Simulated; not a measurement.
Results of a calculation; reference values are marked as such.
All-electron atom: Bh in [Rn] 5f14 6d5 7s2. Level of theory: scalar-relativistic Kohn-Sham, LB94 model potential, spin-polarised, spherical densities, finite nucleus; open shells are filled with parallel spins first (spin-orbit coupling, left out, can overturn this in heavy ions); Fermi nuclear charge, rms radius 5.97 fm (estimated from 0.836 A^(1/3) + 0.57 fm) (a radial shooting solver on a logarithmic mesh with Libxc functionals).

Normalised radial functions P(r) = r R(r), r in bohr:

```
   r/bohr * 5f up, o 6d down (the largest magnitude, 1.2, reaches the edge; | marks zero, & curves that meet)
 0.001028                             &
 0.001206                             &
 0.001404                             &
 0.001648                             &
 0.001918                             &
 0.002251                             &
 0.002642                             &
 0.003076                             &
 0.003609                             &
 0.004202                             &
 0.004931                             &
 0.005787                             &
 0.006736                             &
 0.007905                             &
 0.009203                             &
   0.0108                             &
  0.01267                             &
  0.01475                             &
  0.01731                             *o
  0.02016                             *o
  0.02365                             *o
  0.02776                             *o
  0.03232                             * o
  0.03792                             |*o
  0.04415                             |* o
  0.05181                             | * o
   0.0608                             |  *o
  0.07078                             |   &
  0.08306                             |   o *
  0.09747                             |  o    *
   0.1135                             |o        *
   0.1332                            o|            *
    0.155                          o  |             *
   0.1819                        o    |              *
   0.2135                       o     |             *
   0.2485                        o    |          *
   0.2916                           o |    *
   0.3395                           * |o
   0.3984                  *          |    o
   0.4676           *                 |       o
   0.5443     *                       |       o
   0.6388  *                          |     o
   0.7436  *                          | o
   0.8727     *                   o   |
    1.024         *         o         |
    1.192              *o             |
    1.399            o     *          |
    1.629           o          *      |
    1.911            o            *   |
    2.243               o           * |
    2.611                 o          *|
    3.064                    o       *|
    3.567                       o     *
    4.186                         o   *
    4.912                          o  *
    5.719                           o *
    6.711                            o*
    7.813                             &
    9.169                             &
```

5f up: eigenvalue -42.687 eV, 1 radial node at r = 0.325 bohr, <r> = 0.827 bohr, 90 % of the charge inside 1.27 bohr. 6d down (empty): eigenvalue -8.883 eV, 3 radial nodes at r = 0.126, 0.324, 0.782 bohr, <r> = 2.06 bohr, 90 % of the charge inside 3.20 bohr.

The run behind this took 5.7 s on one thread (processor not recorded).
